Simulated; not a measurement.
Values are calculated unless marked as measured or tabulated.
Hg4+, 76 electrons, occupied as [Kr] 4d10 4f14 5s1.75 5p6 5d8 6s0.25 (fractional occupations, a model configuration). Code: a radial shooting solver on a logarithmic mesh with Libxc functionals. Model: scalar-relativistic Kohn-Sham, r2SCAN, spin-polarised, spherical densities, finite nucleus; open shells are filled with parallel spins first (spin-orbit coupling, left out, can overturn this in heavy ions); meta-GGA in the generalised Kohn-Sham scheme; Fermi nuclear charge, rms radius 5.4648 fm.

Unscreened Slater integrals over Kohn-Sham orbitals (hartree). They are taken over the spin-up orbitals. Empty in this configuration: 6p.

| integral | value |
|---|---|
| F0(6s,6s) | 0.43252 |
| F0(6s,5d) | 0.50274 |
| G2(6s,5d) | 0.11183 |
| F0(6s,5p) | 0.52620 |
| G1(6s,5p) | 0.046927 |
| F0(6s,4f) | 0.56766 |
| G3(6s,4f) | 0.020134 |
| F0(6s,6p) | 0.38989 |
| G1(6s,6p) | 0.24650 |
| F0(5d,5d) | 0.68257 |
| F2(5d,5d) | 0.36060 |
| F4(5d,5d) | 0.24171 |
| F0(5d,5p) | 0.75928 |
| F2(5d,5p) | 0.38642 |
| G1(5d,5p) | 0.47104 |
| G3(5d,5p) | 0.29377 |
| F0(5d,4f) | 0.87340 |
| F2(5d,4f) | 0.21439 |
| F4(5d,4f) | 0.10126 |
| G1(5d,4f) | 0.068055 |
| G3(5d,4f) | 0.065962 |
| G5(5d,4f) | 0.053330 |
| F0(5d,6p) | 0.43379 |
| F2(5d,6p) | 0.15435 |
| G1(5d,6p) | 0.061263 |
| G3(5d,6p) | 0.054060 |
| F0(5p,5p) | 0.87646 |
| F2(5p,5p) | 0.47422 |
| F0(5p,4f) | 1.0789 |
| F2(5p,4f) | 0.33524 |
| G2(5p,4f) | 0.12311 |
| G4(5p,4f) | 0.10553 |
| F0(5p,6p) | 0.44930 |
| F2(5p,6p) | 0.12305 |
| G0(5p,6p) | 0.023169 |
| G2(5p,6p) | 0.031942 |
| F0(4f,4f) | 1.8955 |
| F2(4f,4f) | 0.94685 |
| F4(4f,4f) | 0.60422 |
| F6(4f,4f) | 0.43774 |
| F0(4f,6p) | 0.47811 |
| F2(4f,6p) | 0.060219 |
| G2(4f,6p) | 0.014659 |
| G4(4f,6p) | 0.013797 |
| F0(6p,6p) | 0.36049 |
| F2(6p,6p) | 0.19825 |

Derived for the open shells (J is the average intra-shell exchange parameter used in DFT+U). 5d: Racah B = F2/49 - 5 F4/441 = 0.004619 hartree, C = 35 F4/441 = 0.01918 hartree, C/B = 4.15, F4/F2 = 0.670, J = (F2 + F4)/14 = 0.04302 hartree.

Time and hardware: the calculation behind this took 0.28 s on one thread (processor not recorded).
